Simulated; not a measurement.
Input file for `C=CS[Si](Cl)(Cl)Cl`:

```yaml
crystal:
  periodic: [false, false, false]
  atoms:
    - {symbol: C, position_ang: [-0.346962, -0.487785, -1.589219]}
    - {symbol: C, position_ang: [-0.101837, -1.379747, -0.640882]}
    - {symbol: S, position_ang: [0.212936, -1.163728, 1.076756]}
    - {symbol: Si, position_ang: [0.279356, 0.919370, 1.392544]}
    - {symbol: Cl, position_ang: [0.696996, 1.105598, 3.368221]}
    - {symbol: Cl, position_ang: [-1.482585, 1.851075, 0.989876]}
    - {symbol: Cl, position_ang: [1.724345, 1.842754, 0.302601]}
    - {symbol: H, position_ang: [-0.516296, -0.828287, -2.603648]}
    - {symbol: H, position_ang: [-0.391476, 0.579598, -1.417347]}
    - {symbol: H, position_ang: [-0.074476, -2.438838, -0.878914]}
basis:
  gaussian: {orbitals: def2-TZVPP}
correlation: {method: ccsd_t}
```

```sh
$ dft run in.yaml --threads 2 --pin off --events-out ev --progress --plain --max-ram 32768MiB --backend cuda --devices 0, --max-vram 18GiB
```

Log, shortened:

```
Functional definition: HF
1862 factors; integrals over basis functions are off by at most 1.0e-3 eV
mean field evaluation 1: about -58301.7579 eV, gradient 3.3e1 eV
mean field evaluation 2: about -58302.2665 eV, gradient 3.4e1 eV
mean field evaluation 4: about -58305.7031 eV, gradient 4.3e0 eV
mean field evaluation 8: about -58305.7999 eV, gradient 4.2e-1 eV
mean field evaluation 16: about -58305.8011 eV, gradient 1.5e-6 eV
mean field -58305.80114690 eV, -2142.6986710572 hartree, gradient 1.5e-6 eV, S^2 0.000000; 0 other end points of the search recorded, 0 dependent functions left out
27 core orbitals not correlated: weight in the atoms' cores, before any rotation towards them, 1.000 or more for the frozen orbitals, at most 0.000 for the correlated occupied ones
reference -58305.80114690 eV, -2142.6986710572 hartree; 21, 21 occupied and 266, 266 virtual orbitals, 1862 factors
second order -31.98256589 eV of doubles, -0.00000000 eV of singles
cycle   1  -33.02826212 eV  change    -1.0e0 eV  update   1.2e-1
cycle   2  -33.78468025 eV  change   -7.6e-1 eV  update   3.5e-2
cycle   3  -33.94373217 eV  change   -1.6e-1 eV  update   1.7e-2
cycle   4  -33.92995876 eV  change    1.4e-2 eV  update   4.2e-3
cycle   5  -33.92916467 eV  change    7.9e-4 eV  update   1.8e-3
cycle   6  -33.92958410 eV  change   -4.2e-4 eV  update   4.5e-4
cycle   7  -33.92944981 eV  change    1.3e-4 eV  update   1.9e-4
cycle   8  -33.92946513 eV  change   -1.5e-5 eV  update   6.3e-5
cycle   9  -33.92947827 eV  change   -1.3e-5 eV  update   2.7e-5
perturbative correction -1.64343186 eV, -0.0603950069 hartree
Total energy: -58341.37405703 eV, -2144.0059513922 hartree
```

It took 15 s on 2 threads of an AMD EPYC 7R13 on a shared host and a share of an NVIDIA H100 80 GB, with 0.86 GiB of host memory at the peak.

Correlation energy per correlated electron: -0.847 eV. T1 diagnostic: 0.0108.
